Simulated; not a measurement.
The numbers below are computed, except where a source is named.
All-electron atom: V in [Ar] 3d1 4s2 5s2 (not the ground configuration).

Code: a radial shooting solver on a logarithmic mesh with Libxc functionals. Model: Dirac Kohn-Sham, PBE, spin-unpolarised, spherical densities, point nucleus; open shells fill j = l - 1/2 first.

Energy parts (Ry):
| part | energy |
|---|---|
| total | -1896.19529 |
| kinetic | 1916.75827 |
| electron-nucleus | -4484.69490 |
| Hartree | 760.47188 |
| exchange-correlation | -88.73054 |

Orbitals (lengths in bohr, moments of r in powers of bohr; <r^-3> diverges for s and p1/2; r(90%) holds 90 % of the orbital's charge):
| orbital | occ. | eigenvalue (Ry) | <r^-3> | <r^2> | <r> | r(90%) |
|---|---|---|---|---|---|---|
| 1s1/2 | 2 | -395.8480 | - | 0.005937 | 0.06644 | 0.119 |
| 2s1/2 | 2 | -46.04396 | - | 0.1122 | 0.3081 | 0.479 |
| 2p1/2 | 2 | -39.06899 | - | 0.09143 | 0.2722 | 0.448 |
| 2p3/2 | 4 | -38.54796 | 304.4 | 0.09316 | 0.2750 | 0.452 |
| 3s1/2 | 2 | -6.69580 | - | 0.9882 | 0.9272 | 1.38 |
| 3p1/2 | 2 | -4.77490 | - | 1.110 | 0.9738 | 1.49 |
| 3p3/2 | 4 | -4.70898 | 38.75 | 1.126 | 0.9811 | 1.50 |
| 3d3/2 | 1 | -1.74221 | 3.511 | 1.600 | 1.135 | 1.88 |
| 3d5/2 | 0 | -1.73545 | 3.471 | 1.607 | 1.137 | 1.88 |
| 4s1/2 | 2 | -0.97382 | - | 7.715 | 2.608 | 3.81 |
| 5s1/2 | 2 | -0.17424 | - | 50.38 | 6.724 | 9.54 |

The highest occupied level is 5s1/2 at -2.371 eV. The configuration is held as typed, so some empty levels lie below it. The density falls to 0.001 e/bohr^3 at r = 5.83 bohr.

Timing: the run behind this took 0.14 s of wall time on one thread (processor not recorded).
